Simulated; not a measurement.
Reactions of H6InNSi, SMILES `N[SiH2][InH2]`.

Program: an electronic-structure code. Geometries: PBE0-D4/def2-TZVP. ΔE: electronic, gas phase. CCSD(T)/CBS adds triple-zeta CCSD(T) − MP2 to the extrapolated MP2 energy (def2 sets, frozen cores). This one scheme is used for every species, atoms too. No spin–orbit coupling; open shells (•) take unrestricted orbitals. Spin–orbit coupling would lower the free atoms: a little for Si; strongly for In. def2 core potentials past Kr. For I, In, Se outer-core shells are correlated without core-valence functions, so the limit isn't a true one: a few kJ/mol of doubt a bond, and 10 to 20 or more in all where bonds break to atoms. Scalar relativity is left out up to krypton. One conformer a species, not always the lowest. Close contacts that the SMILES don't draw, and that count in the energies: In···O 2.48 Å in `OC[CH2][InH2]`.

**Question.** Order these by ΔE at CCSD(T)/CBS, lowest first. (Best estimate.)
A. `N[SiH2][InH2]` → `[InH3]` + `N[SiH]`
B. `N[SiH2][InH2]` + `C[SeH]` → `C[Se][InH2]` + `N[SiH3]`
C. `N[SiH2][InH2]` + H–F → `F[SiH2][InH2]` + NH₃
D. `N[SiH2][InH2]` + HI → `[InH2][I]` + `N[SiH3]`
E. `N[SiH2][InH2]` + H–F → `[F][InH2]` + `N[SiH3]`
F. `N[SiH2][InH2]` → 6 H• + In• + N• + Si•
G. `N[SiH2][InH2]` + ethanol → `OC[CH2][InH2]` + `N[SiH3]`

**Answer.** D (-142.2 kJ/mol), B (-99.8 kJ/mol), C (-79.1 kJ/mol), E (-56.1 kJ/mol), G (+16.6 kJ/mol), A (+178.2 kJ/mol), F (+2454.8 kJ/mol).

Largest T1 diagnostic: 0.016, for `[F][InH2]`.

Wall-clock times of runs on species here (2 to 11 atoms): PBE0-D4/def2-TZVP relaxation (14 runs), 0.76 s to 6.5 min each; PBE0-D4/def2-TZVP vibrational analysis (14 runs), 1.2 s to 7.5 min each. They ran on 2 to 4 threads of various AMD EPYC and Arm Neoverse processors (where recorded). Some hosts were shared, so the times are rough. The program was a development build.
